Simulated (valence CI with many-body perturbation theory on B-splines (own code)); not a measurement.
# Ts CIII: electric-dipole lines

Computed by valence CI with perturbative core correlation (CI+MBPT): five valence electrons over a frozen Dirac-Fock core [Ne], a basis of 11 s, 11 p, 10 d, 8 f, 5 g, 2 h functions for each j, with the one-electron correlation potential Σ1 (screened to all orders), the two-electron term Σ2, the three-electron term Σ3, Breit, model QED; selected single and double excitations, second order for the rest, scaled by the run's own slope (own B-spline code, finite nucleus).

No measured spectrum was set against this ion. As an estimate, large intervals hold to a few tenths of a per cent, small ones and those within an open d or f shell to about a per cent. Among the levels kept, up to 4300 cm⁻¹ of a level comes from second order outside the variational space, and about a tenth of that is noise between levels of different J, which matters for small intervals. The start configuration was taken from a lighter ion of the sequence.

Lines 201 to 250 of 531 in falling wavelength, among levels below 76715 × 10³ cm⁻¹, chosen from the strongest by gf and those to the six lowest levels. Wavelengths and rates use the calculated energies. Electric multipoles are in the length gauge with retardation, E1 and E2 with the static RPA response of the core. Weak lines are less certain than strong ones. Lines between different terms over intervals too small for the method are left out, as are lines whose strength nearly cancels. The highest levels of a list are the least certain.

Levels are named by their leading jj configuration (3d3/2^4 stands for four electrons in 3d with j = 3/2), which in mixed levels can hold well under half, so a name can repeat and another be missing. Letters in brackets count levels of one name in rising energy.

```
λ vac (nm)                               Upper                               Lower   A (s⁻¹)  S (a.u.) with core polarisation  S without
    0.2944  (3s 3p1/2 3p3/2^2 3d5/2) J=5/2 [b]  (3s^2 3p1/2 3p3/2 3d5/2) J=3/2 [a]  1.39e+13                         1.05e-03   1.06e-03
    0.2944  (3s 3p1/2 3p3/2^2 3d3/2) J=1/2 [c]  (3s^2 3p1/2 3p3/2 3d3/2) J=1/2 [b]  1.08e+14                         2.72e-03   2.75e-03
    0.2943            (3s 3p1/2 3p3/2^3) J=5/2          (3s^2 3p1/2 3p3/2^2) J=5/2  1.29e+14                         9.74e-03   9.83e-03
    0.2943  (3s 3p1/2^2 3p3/2 3d5/2) J=7/2 [b]          (3s^2 3p1/2^2 3d5/2) J=5/2  1.08e+14                         1.09e-02   1.10e-02
    0.2943  (3s 3p1/2 3p3/2^2 3d3/2) J=3/2 [g]  (3s^2 3p1/2 3p3/2 3d3/2) J=3/2 [b]  9.38e+13                         4.72e-03   4.76e-03
    0.2942  (3s 3p1/2 3p3/2^2 3d5/2) J=1/2 [c]      (3s^2 3p1/2 3p3/2 3d5/2) J=1/2  5.84e+13                         1.47e-03   1.48e-03
    0.2941            (3s 3p1/2 3p3/2^3) J=1/2          (3s^2 3p1/2 3p3/2^2) J=1/2  1.17e+14                         2.95e-03   2.98e-03
    0.2941  (3s 3p1/2 3p3/2^2 3d5/2) J=3/2 [b]  (3s^2 3p1/2 3p3/2 3d5/2) J=5/2 [a]  4.57e+13                         2.30e-03   2.32e-03
    0.2941  (3s 3p1/2 3p3/2 3d3/2^2) J=1/2 [c]          (3s^2 3p1/2 3d3/2^2) J=1/2  1.65e+14                         4.15e-03   4.19e-03
    0.2941  (3s 3p1/2 3p3/2^2 3d5/2) J=1/2 [c]  (3s^2 3p1/2 3p3/2 3d5/2) J=3/2 [b]  7.31e+13                         1.83e-03   1.85e-03
    0.2940  (3s 3p1/2 3p3/2^2 3d3/2) J=3/2 [c]  (3s^2 3p1/2 3p3/2 3d3/2) J=3/2 [a]  3.56e+13                         1.79e-03   1.80e-03
    0.2940  (3s 3p1/2 3p3/2^2 3d5/2) J=5/2 [d]  (3s^2 3p1/2 3p3/2 3d5/2) J=5/2 [b]  1.54e+13                         1.16e-03   1.17e-03
    0.2940  (3s 3p1/2 3p3/2^2 3d5/2) J=7/2 [e]  (3s^2 3p1/2 3p3/2 3d5/2) J=7/2 [b]  1.23e+14                         1.24e-02   1.25e-02
    0.2939  (3s 3p1/2 3p3/2^2 3d3/2) J=3/2 [g]  (3s^2 3p1/2 3p3/2 3d3/2) J=1/2 [b]  2.21e+13                         1.11e-03   1.12e-03
    0.2938        (3s 3p1/2 3p3/2^3) J=3/2 [b]          (3s^2 3p1/2 3p3/2^2) J=1/2  3.37e+13                         1.69e-03   1.70e-03
    0.2938  (3s 3p1/2 3p3/2 3d3/2^2) J=5/2 [b]          (3s^2 3p1/2 3d3/2^2) J=5/2  1.03e+14                         7.71e-03   7.78e-03
    0.2937  (3s 3p1/2^2 3p3/2 3d3/2) J=3/2 [b]          (3s^2 3p1/2^2 3d3/2) J=3/2  5.94e+13                         2.97e-03   3.00e-03
    0.2937  (3s 3p1/2 3p3/2^2 3d5/2) J=7/2 [d]  (3s^2 3p1/2 3p3/2 3d5/2) J=5/2 [b]  2.97e+13                         2.97e-03   3.00e-03
    0.2937  (3s 3p1/2 3p3/2 3d3/2^2) J=3/2 [c]          (3s^2 3p1/2 3d3/2^2) J=5/2  8.48e+13                         4.24e-03   4.28e-03
    0.2937       (3p1/2^2 3p3/2^2 3d5/2) J=7/2  (3s 3p1/2^2 3p3/2 3d5/2) J=5/2 [a]  3.18e+13                         3.18e-03   3.21e-03
    0.2937  (3s 3p1/2 3p3/2^2 3d5/2) J=5/2 [a]  (3s^2 3p1/2 3p3/2 3d5/2) J=7/2 [a]  2.40e+13                         1.80e-03   1.82e-03
    0.2937  (3s 3p1/2 3p3/2^2 3d5/2) J=3/2 [b]  (3s^2 3p1/2 3p3/2 3d5/2) J=3/2 [a]  2.18e+13                         1.09e-03   1.10e-03
    0.2936  (3s 3p1/2 3p3/2^2 3d5/2) J=7/2 [c]  (3s^2 3p1/2 3p3/2 3d5/2) J=5/2 [a]  1.62e+13                         1.62e-03   1.64e-03
    0.2936  (3s 3p1/2 3p3/2^2 3d3/2) J=1/2 [d]  (3s^2 3p1/2 3p3/2 3d3/2) J=1/2 [b]  8.32e+13                         2.08e-03   2.10e-03
    0.2935       (3p1/2^2 3p3/2^2 3d3/2) J=5/2  (3s 3p1/2^2 3p3/2 3d3/2) J=5/2 [b]  3.89e+13                         2.91e-03   2.94e-03
    0.2935          (3s 3p1/2^2 3p3/2^2) J=3/2          (3s^2 3p1/2^2 3p3/2) J=3/2  7.18e+13                         3.59e-03   3.62e-03
    0.2935  (3s 3p1/2 3p3/2^2 3d5/2) J=3/2 [d]  (3s^2 3p1/2 3p3/2 3d5/2) J=3/2 [b]  6.85e+13                         3.42e-03   3.45e-03
    0.2935  (3s 3p1/2 3p3/2 3d3/2^2) J=5/2 [e]          (3s^2 3p1/2 3d3/2^2) J=3/2  4.05e+14                         3.03e-02   3.06e-02
    0.2935       (3p1/2^2 3p3/2^2 3d3/2) J=3/2  (3s 3p1/2^2 3p3/2 3d3/2) J=1/2 [b]  4.79e+13                         2.39e-03   2.41e-03
    0.2934  (3s 3p1/2 3p3/2^2 3d3/2) J=7/2 [b]      (3s^2 3p1/2 3p3/2 3d3/2) J=7/2  6.49e+13                         6.47e-03   6.53e-03
    0.2934  (3s 3p1/2 3p3/2^2 3d3/2) J=5/2 [e]  (3s^2 3p1/2 3p3/2 3d3/2) J=5/2 [b]  1.59e+14                         1.19e-02   1.20e-02
    0.2933       (3p1/2^2 3p3/2 3d3/2^2) J=5/2          (3s 3p1/2^2 3d3/2^2) J=5/2  3.89e+13                         2.91e-03   2.93e-03
    0.2933  (3s 3p1/2 3p3/2^2 3d3/2) J=3/2 [c]  (3s^2 3p1/2 3p3/2 3d3/2) J=5/2 [a]  1.17e+14                         5.83e-03   5.89e-03
    0.2933  (3s 3p1/2 3p3/2 3d3/2^2) J=7/2 [b]          (3s^2 3p1/2 3d3/2^2) J=5/2  3.90e+14                         3.88e-02   3.92e-02
    0.2932            (3s 3p1/2 3p3/2^3) J=5/2          (3s^2 3p1/2 3p3/2^2) J=3/2  8.02e+11                         5.99e-05   6.02e-05
    0.2932  (3s 3p1/2 3p3/2 3d3/2^2) J=3/2 [g]          (3s^2 3p1/2 3d3/2^2) J=3/2  5.51e+13                         2.74e-03   2.77e-03
    0.2932  (3s 3p1/2 3p3/2 3d3/2^2) J=5/2 [a]  (3s 3p1/2^2 3p3/2 3d3/2) J=3/2 [a]  2.32e+13                         1.73e-03   1.75e-03
    0.2932  (3s 3p1/2^2 3p3/2 3d3/2) J=5/2 [b]          (3s^2 3p1/2^2 3d3/2) J=3/2  7.13e+13                         5.32e-03   5.37e-03
    0.2930  (3s 3p1/2 3p3/2^2 3d3/2) J=3/2 [b]          (3s 3p1/2^2 3p3/2^2) J=3/2  9.04e+13                         4.49e-03   4.53e-03
    0.2930       (3p1/2^2 3p3/2^2 3d3/2) J=5/2  (3s 3p1/2^2 3p3/2 3d3/2) J=3/2 [b]  1.19e+14                         8.88e-03   8.97e-03
    0.2929  (3s 3p1/2 3p3/2^2 3d5/2) J=5/2 [e]  (3s^2 3p1/2 3p3/2 3d5/2) J=5/2 [b]  2.09e+13                         1.56e-03   1.57e-03
    0.2929  (3s 3p1/2 3p3/2^2 3d5/2) J=5/2 [c]  (3s^2 3p1/2 3p3/2 3d5/2) J=3/2 [a]  9.43e+13                         7.01e-03   7.08e-03
    0.2929  (3s 3p1/2 3p3/2^2 3d5/2) J=3/2 [e]      (3s^2 3p1/2 3p3/2 3d5/2) J=1/2  9.53e+13                         4.73e-03   4.78e-03
    0.2929  (3s 3p1/2 3p3/2^2 3d3/2) J=3/2 [f]  (3s^2 3p1/2 3p3/2 3d3/2) J=5/2 [b]  9.53e+13                         4.73e-03   4.77e-03
    0.2929       (3p1/2^2 3p3/2 3d3/2^2) J=7/2          (3s 3p1/2^2 3d3/2^2) J=5/2  2.33e+14                         2.31e-02   2.33e-02
    0.2929  (3s 3p1/2 3p3/2^2 3d5/2) J=9/2 [c]      (3s^2 3p1/2 3p3/2 3d5/2) J=9/2  8.69e+13                         1.08e-02   1.09e-02
    0.2928  (3s 3p1/2 3p3/2 3d3/2^2) J=3/2 [d]          (3s^2 3p1/2 3d3/2^2) J=5/2  4.39e+13                         2.18e-03   2.20e-03
    0.2928          (3s 3p1/2^2 3p3/2^2) J=1/2          (3s^2 3p1/2^2 3p3/2) J=3/2  6.40e+13                         1.59e-03   1.60e-03
    0.2927  (3s 3p1/2 3p3/2^2 3d5/2) J=3/2 [e]  (3s^2 3p1/2 3p3/2 3d5/2) J=3/2 [b]  9.11e+13                         4.51e-03   4.56e-03
    0.2927  (3s 3p1/2 3p3/2 3d3/2^2) J=1/2 [d]          (3s^2 3p1/2 3d3/2^2) J=3/2  1.36e+14                         3.36e-03   3.39e-03
```

Run time: the run behind this needed 3.9 min on one thread of Intel Xeon Platinum 8259CL (Skylake/Cascade Lake). The host was shared with other jobs, which can slow a run.
